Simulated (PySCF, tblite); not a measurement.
Isomers of C6H11F3. Computed with GFN2-xTB (tblite): harmonic, unscaled wavenumbers at the GFN2-xTB geometry, gas phase. This tight-binding method is rough: wavenumbers can miss measured ones by several per cent, in bad cases by 10 to 20. One conformer each.

Electronic energies: PBE0/pcSseg-1 single points on the GFN2-xTB geometries (PySCF, gas phase).

```json
{"SMILES": "C[C@@H](CF)C[C@H](F)CF", "electronic energy, lowest = 0 (kJ/mol)": "32.9"}
{"SMILES": "C[C@@H](CF)C[C@@H](F)CF", "electronic energy, lowest = 0 (kJ/mol)": "33.7"}
{"SMILES": "CCC[C@@H](CF)C(F)F", "electronic energy, lowest = 0 (kJ/mol)": "0.0"}
```

Q: How do GFN2-xTB zero-point energies change the relative energies?

A: 
```json
{"SMILES": "CCC[C@@H](CF)C(F)F", "ZPE (kJ/mol)": "428.0", "of it from modes above 1550 cm⁻¹": "196.5", "electronic (kJ/mol)": "0.0", "with ZPE, lowest = 0 (kJ/mol)": "0.0", "lowest mode (cm⁻¹)": "59", "rings": "0"}
{"SMILES": "C[C@@H](CF)C[C@H](F)CF", "ZPE (kJ/mol)": "427.4", "of it from modes above 1550 cm⁻¹": "196.5", "electronic (kJ/mol)": "32.9", "with ZPE, lowest = 0 (kJ/mol)": "32.3", "lowest mode (cm⁻¹)": "33", "rings": "0"}
{"SMILES": "C[C@@H](CF)C[C@@H](F)CF", "ZPE (kJ/mol)": "427.0", "of it from modes above 1550 cm⁻¹": "196.4", "electronic (kJ/mol)": "33.7", "with ZPE, lowest = 0 (kJ/mol)": "32.7", "lowest mode (cm⁻¹)": "29", "rings": "0"}
```

The zero-point energies span 1.0 kJ/mol, from `C[C@@H](CF)C[C@@H](F)CF` to `CCC[C@@H](CF)C(F)F`. The order is unchanged.

Q: And how do the electronic energies of GFN2-xTB itself compare?

A: `CCC[C@@H](CF)C(F)F` 0.0; `C[C@@H](CF)C[C@H](F)CF` 16.7; `C[C@@H](CF)C[C@@H](F)CF` 17.9 kJ/mol, lowest = 0. Against the energies above, taken from the same isomer `CCC[C@@H](CF)C(F)F`, the largest difference is 16.2 kJ/mol.

Q: What do entropy and thermal enthalpy add at 298.15 K and 1 bar (rigid rotor, harmonic oscillator, one conformer each)?

A: 
```
                 SMILES  point group  symmetry number  S (J/(mol K))  H − H(0) (kJ/mol)  ZPE + H − H(0) − TS (kJ/mol)
     CCC[C@@H](CF)C(F)F           C1                1          427.8              30.11                         330.6
 C[C@@H](CF)C[C@H](F)CF           C1                1          429.3              29.96                         329.3
C[C@@H](CF)C[C@@H](F)CF           C1                1          430.8              30.04                         328.6
```

Wall times with 20 atoms in the input: PBE0/pcSseg-1 NMR shielding in PySCF (3 runs), 25 to 81 s each. They ran on one thread of various AMD EPYC, Arm Neoverse and Intel Xeon processors. Each time covers all that its run computed. The hosts were shared with other jobs, which can slow a run.
